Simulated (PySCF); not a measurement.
## Does the structure fit the spectrum?

A compound C6H9NOSi gives the data below (simulated from a calculation) and was assigned the structure `C=C(C#N)C[SiH2]C(C)=O`.

13C{1H} NMR (computed): δ 165.5 (CH), 122.3 (C), 121.9 (CH), 50.3 (CH), 6.9 (CH2, 2C).

1H NMR (500 MHz, computed): δ 7.50 (m, 1H), 5.58 (d, 1H), 5.03 (d, 2H), 3.80 (m, 1H), 0.59 (m, 2H), 0.55 (m, 2H).

[PySCF: GIAO PBE0/pcSseg-1 shieldings; GFN2-xTB structure; averaged over atoms made equivalent by symmetry, fast rotation or ring inversion; no solvent; no relativistic terms; one conformer]

δ = σ(ref) − σ, references computed at the same level: TMS for 1H, 13C.

(1) Compare with the shifts computed for the proposed structure, pairing carbons in order of shift.

(2) Which isomer fits?

## Answers

(1) Atoms are numbered as in `[CH2:1]=[C:2]([C:3]#[N:4])[CH2:5][SiH2:6][C:7]([CH3:8])=[O:9]` (H(Xn): hydrogen on atom n).

```json
{"atom": "C7", "computed for proposal": "242.3", "given list": "165.5", "difference": "+76.8"}
{"atom": "C1", "computed for proposal": "141.6", "given list": "122.3", "difference": "+19.3"}
{"atom": "C3", "computed for proposal": "124.0", "given list": "121.9", "difference": "+2.1"}
{"atom": "C2", "computed for proposal": "123.8", "given list": "50.3", "difference": "+73.5"}
{"atom": "C8", "computed for proposal": "42.8", "given list": "6.9", "difference": "+35.9"}
{"atom": "C5", "computed for proposal": "21.3", "given list": "6.9", "difference": "+14.4"}
```

The rms difference is 46.9 ppm and the largest +76.8 ppm at C7 (carbonyl carbon). The proposal also would give 6 carbon signals, not 5. The carbon types in order of shift don't match either: C, CH2, C, C, CH3, CH2 for the proposal against CH, C, CH, CH, CH2, CH2 in the data. The proposal doesn't fit.

(2) `N#C/C=C/[SiH2]OC1CC1`.

1. Carbon types of the structure: 1 × C, 3 × CH, 2 × CH2, leaving 2 H on heteroatoms.
2. δC 165.5, 121.9: alkene CH.
3. δC 122.3: nitrile carbon; typical of a nitrile.
4. δC 50.3, 6.9: three-membered-ring carbon.
5. δH 3.80, 0.59, 0.55: hydrogen on a three-membered-ring carbon.

Other isomers checked: O=CNC1=C[SiH2]C=CC1 (rms 51.9 ppm); C=Nc1ccc([SiH2]C)o1 (rms 59.6 ppm).

The data come from this structure; uniqueness wasn't tested.

Shifts are as computed. Against solution values, carbons near 30 ppm lie about +3 ppm off and those near 130 ppm about +5 ppm. Of 1211 compounds with measured shifts, 218 miss one by over three times the rms of a fit or turn the order of signals round; such compounds aren't used in these exercises. Multiplicities follow the n + 1 count of equivalent neighbours, as no J values were calculated; m marks all less simple cases, F and P coupling included.

Cost: 4 timed runs behind this (PBE0/pcSseg-1 NMR shielding; inputs of 18 atoms) took 33 to 86 s of wall time each, on one thread of various Arm Neoverse and Intel Xeon processors. The hosts were shared with other jobs.
